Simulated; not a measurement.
Several starts with the same atoms were relaxed. CH6AlN, drawn as [CH3][AlH][NH2]. Multiplicity 1 throughout.

Each start was first relaxed at a cheaper level, as named. Atoms are numbered as in the pre-relaxed start A:

```xyz
9

C     -1.2444     0.3348    -0.0153
Al     1.6260    -0.2130    -0.2017
N     -0.0457    -0.3872     0.3937
H     -2.0180    -0.3361    -0.4285
H     -1.7008     0.8971     0.8184
H     -0.9891     1.0623    -0.7997
H     -0.2453    -1.0722     1.1209
H      1.8873     0.8722    -1.3392
H      2.7299    -1.1578     0.4514
```
Charge 0, spin multiplicity 1.

Method: frozen-core MP2/def2-TZVP, restricted as run.

```tsv
	start	first stationary point	final structure	point group	ΔE (kcal/mol)
A	positions of Al2 and N3 exchanged; pre-relaxed with PBE/def2-TZVP	minimum	C[NH][AlH2]	Cs	20.4
B	every atom displaced at random, sigma 0.10 A; pre-relaxed with PBE/def2-TZVP	minimum	same bonds	Cs	0.0
C	positions of C1 and Al2 exchanged; pre-relaxed with PBE/def2-TZVP	minimum	lost C–H, C–H, C–H, Al–N …; formed C–N, C–H, Al–H, Al–H … (bonds: 1 Al–C, 3 Al–H, 1 C–H, 1 C–N, 2 H–N)	Cs	70.9
```

ΔE is the electronic energy of the final structure above the lowest one found. Bonds are judged by distance (1.2 times the sum of covalent radii, 1.32 for bridging hydrogen, 1.5 where pieces are held stiffly; atoms across a flat four-ring of two O, N, S or halogen bridges, and doubly bridged s-block atoms, are not joined). These are local relaxations, not a global search.
